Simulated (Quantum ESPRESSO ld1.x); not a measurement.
Md XXI, 81 electrons, occupied as [Hg] 5f1. Calculated with ld1.x of Quantum ESPRESSO 7.5: Dirac Kohn-Sham, PBEsol, spin-unpolarised, spherical densities, point nucleus; open shells fill j = l - 1/2 first.

Unscreened Slater integrals over Kohn-Sham orbitals (cm^-1). Large and small components are both included. Empty in this configuration: 5f7/2.

integral,value
"F0(5f5/2,5f5/2)",256890
"F2(5f5/2,5f5/2)",133970
"F4(5f5/2,5f5/2)",90923
"F0(5f5/2,6s1/2)",216890
"G3(5f5/2,6s1/2)",51653
"F0(5f5/2,5d5/2)",270030
"F2(5f5/2,5d5/2)",140380
"F4(5f5/2,5d5/2)",95356
"G1(5f5/2,5d5/2)",174240
"G3(5f5/2,5d5/2)",111220
"G5(5f5/2,5d5/2)",80884
"F0(5f5/2,5d3/2)",273410
"F2(5f5/2,5d3/2)",141050
"G1(5f5/2,5d3/2)",174770
"G3(5f5/2,5d3/2)",111110
"F0(5f5/2,5f7/2)",255350
"F2(5f5/2,5f7/2)",133210
"F4(5f5/2,5f7/2)",90418
"G2(5f5/2,5f7/2)",132890
"G4(5f5/2,5f7/2)",90231
"G6(5f5/2,5f7/2)",67760
"F0(6s1/2,6s1/2)",195930
"F0(6s1/2,5d5/2)",223640
"G2(6s1/2,5d5/2)",41094
"F0(6s1/2,5d3/2)",225270
"G2(6s1/2,5d3/2)",37119
"F0(6s1/2,5f7/2)",216100
"G3(6s1/2,5f7/2)",53059
"F0(5d5/2,5d5/2)",286080
"F2(5d5/2,5d5/2)",151980
"F4(5d5/2,5d5/2)",104780
"F0(5d5/2,5d3/2)",290240
"F2(5d5/2,5d3/2)",153850
"G2(5d5/2,5d3/2)",153130
"G4(5d5/2,5d3/2)",105600
"F0(5d5/2,5f7/2)",268180
"F2(5d5/2,5f7/2)",139140
"F4(5d5/2,5f7/2)",94408
"G1(5d5/2,5f7/2)",172720
"G3(5d5/2,5f7/2)",110120
"G5(5d5/2,5f7/2)",80073
"F0(5d3/2,5d3/2)",294670
"F2(5d3/2,5d3/2)",156260
"F0(5d3/2,5f7/2)",271460
"F2(5d3/2,5f7/2)",139630
"G3(5d3/2,5f7/2)",109390
"G5(5d3/2,5f7/2)",79470
"F0(5f7/2,5f7/2)",253840
"F2(5f7/2,5f7/2)",132530
"F4(5f7/2,5f7/2)",89981
"F6(5f7/2,5f7/2)",67579

Cost: the calculation behind this took 2.4 s of wall time on one thread (processor not recorded).
